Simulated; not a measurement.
Reactions of C$_{2}$H$_{7}$BO$_{2}$ (`OBCCO`).

Gas-phase electronic energies from the program, PBE0-D4/def2-TZVP geometries. CCSD(T)/CBS is the MP2 limit (def2-TZVPP, def2-QZVPP) plus CCSD(T) − MP2 in def2-TZVPP, frozen cores. This one scheme is used for every species. For Se outer-core shells are correlated without core-valence functions, which leaves a few kJ/mol of doubt a bond. Scalar relativity is left out up to krypton. Each species was taken in one conformer, which may not be the lowest.

(1) Order these by ΔE at CCSD(T)/CBS, lowest first. (Best estimate.)
A. `OBCCO` + H₂ → `CCBO` + H₂O
B. `OBCCO` + `CO[SiH3]` → `CO[SiH2]BO` + `CCO`
C. `OBCCO` + `OCO` → `OBOCO` + `CCO`
D. `OBCCO` + `C[SeH]` → `C[Se]CO` + `CBO`
E. `OBCCO` + CH₄ → `CBCCO` + H₂O
F. `OBCCO` + `CC(=N)S` → `CC(=N)SBO` + `CCO`
G. `OBCCO` + CH₃OH → `COCCO` + `BO`

Largest T1 diagnostic: 0.014, for `CC(=N)SBO`.

Results:

(1) C (-126.2 kJ/mol), A (-103.0 kJ/mol), F (-65.3 kJ/mol), D (-15.1 kJ/mol), B (+19.2 kJ/mol), G (+64.7 kJ/mol), E (+140.3 kJ/mol).

Wall times of runs on species here: PBE0-D4/def2-TZVP vibrational analysis (12 runs), 0.15 s to 4 min each. They ran on 2 to 4 threads of AMD EPYC 9R45 or virtual AMD Turin (where recorded). Some shared hosts; development build.
